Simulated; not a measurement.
CH₈AlClSi₂ at its PBE0-D4/def2-TZVP geometry, where that method's forces vanish. The species carries charge 0 and has multiplicity 1. The bonds changed during the relaxation, so this is another structure than the one it started from.

```json
{"atom": "Si1", "x (Å)": "0.937", "y (Å)": "2.045", "z (Å)": "0.661"}
{"atom": "Al2", "x (Å)": "-0.583", "y (Å)": "1.023", "z (Å)": "-0.965"}
{"atom": "C3", "x (Å)": "-0.897", "y (Å)": "-0.920", "z (Å)": "-0.809"}
{"atom": "Si4", "x (Å)": "0.176", "y (Å)": "-2.044", "z (Å)": "0.221"}
{"atom": "Cl5", "x (Å)": "-2.289", "y (Å)": "-0.246", "z (Å)": "0.226"}
{"atom": "H6", "x (Å)": "0.907", "y (Å)": "3.535", "z (Å)": "0.607"}
{"atom": "H7", "x (Å)": "0.609", "y (Å)": "1.637", "z (Å)": "2.056"}
{"atom": "H8", "x (Å)": "2.347", "y (Å)": "1.627", "z (Å)": "0.403"}
{"atom": "H9", "x (Å)": "-1.276", "y (Å)": "1.755", "z (Å)": "-2.188"}
{"atom": "H10", "x (Å)": "-1.380", "y (Å)": "-1.404", "z (Å)": "-1.657"}
{"atom": "H11", "x (Å)": "-0.572", "y (Å)": "-3.207", "z (Å)": "0.769"}
{"atom": "H12", "x (Å)": "0.758", "y (Å)": "-1.268", "z (Å)": "1.345"}
{"atom": "H13", "x (Å)": "1.263", "y (Å)": "-2.531", "z (Å)": "-0.669"}
```

(1) For each bond, give half the difference of the two atoms' forces along it (eV/Å; positive pushes the atoms apart) under PBE-D4, r2SCAN-D4, B3LYP-D4, ωB97M-V in def2-TZVPP. (An estimate is asked.)

Results:

(1) The calculation gave: 
```json
{"bond": "Si1–Al2", "length (Å)": "2.449", "PBE-D4": "-0.12", "r2SCAN-D4": "0.01", "B3LYP-D4": "0.06", "ωB97M-V": "0.03"}
{"bond": "Si1–H6", "length (Å)": "1.491", "PBE-D4": "0.10", "r2SCAN-D4": "-0.02", "B3LYP-D4": "-0.06", "ωB97M-V": "-0.09"}
{"bond": "Si1–H7", "length (Å)": "1.491", "PBE-D4": "0.09", "r2SCAN-D4": "-0.01", "B3LYP-D4": "-0.06", "ωB97M-V": "-0.09"}
{"bond": "Si1–H8", "length (Å)": "1.493", "PBE-D4": "0.10", "r2SCAN-D4": "-0.01", "B3LYP-D4": "-0.06", "ωB97M-V": "-0.09"}
{"bond": "Al2–C3", "length (Å)": "1.974", "PBE-D4": "0.09", "r2SCAN-D4": "0.05", "B3LYP-D4": "0.11", "ωB97M-V": "0.09"}
{"bond": "Al2–Cl5", "length (Å)": "2.437", "PBE-D4": "0.17", "r2SCAN-D4": "0.07", "B3LYP-D4": "0.27", "ωB97M-V": "0.12"}
{"bond": "Al2–H9", "length (Å)": "1.584", "PBE-D4": "0.05", "r2SCAN-D4": "-0.03", "B3LYP-D4": "-0.14", "ωB97M-V": "-0.14"}
{"bond": "C3–Si4", "length (Å)": "1.865", "PBE-D4": "-0.04", "r2SCAN-D4": "-0.04", "B3LYP-D4": "0.05", "ωB97M-V": "0.06"}
{"bond": "C3–Cl5", "length (Å)": "1.861", "PBE-D4": "0.23", "r2SCAN-D4": "0.29", "B3LYP-D4": "0.45", "ωB97M-V": "0.17"}
{"bond": "C3–H10", "length (Å)": "1.090", "PBE-D4": "0.11", "r2SCAN-D4": "-0.05", "B3LYP-D4": "-0.14", "ωB97M-V": "-0.11"}
{"bond": "Si4–H11", "length (Å)": "1.487", "PBE-D4": "0.08", "r2SCAN-D4": "-0.03", "B3LYP-D4": "-0.08", "ωB97M-V": "-0.12"}
{"bond": "Si4–H12", "length (Å)": "1.485", "PBE-D4": "0.07", "r2SCAN-D4": "-0.02", "B3LYP-D4": "-0.07", "ωB97M-V": "-0.09"}
{"bond": "Si4–H13", "length (Å)": "1.488", "PBE-D4": "0.07", "r2SCAN-D4": "-0.01", "B3LYP-D4": "-0.08", "ωB97M-V": "-0.12"}
```

B3LYP here is the variant with VWN-RPA as its local correlation; programs differ in this.

Program: an electronic-structure code.

Wall-clock times of runs on this molecule (13 atoms): PBE-D4/def2-TZVPP single point, 3.4 s; PBE0-D4/def2-TZVPP single point, 4.9 s; r2SCAN-D4/def2-TZVPP single point, 6.5 s; B3LYP-D4/def2-TZVPP single point, 7.5 s; wB97M-V/def2-TZVPP single point, 17 s; PBE0-D4/def2-TZVP relaxation, 2.4 min. They ran on 4 threads of Arm Neoverse V2. The hosts were shared, so the times are rough. The program was a development build.
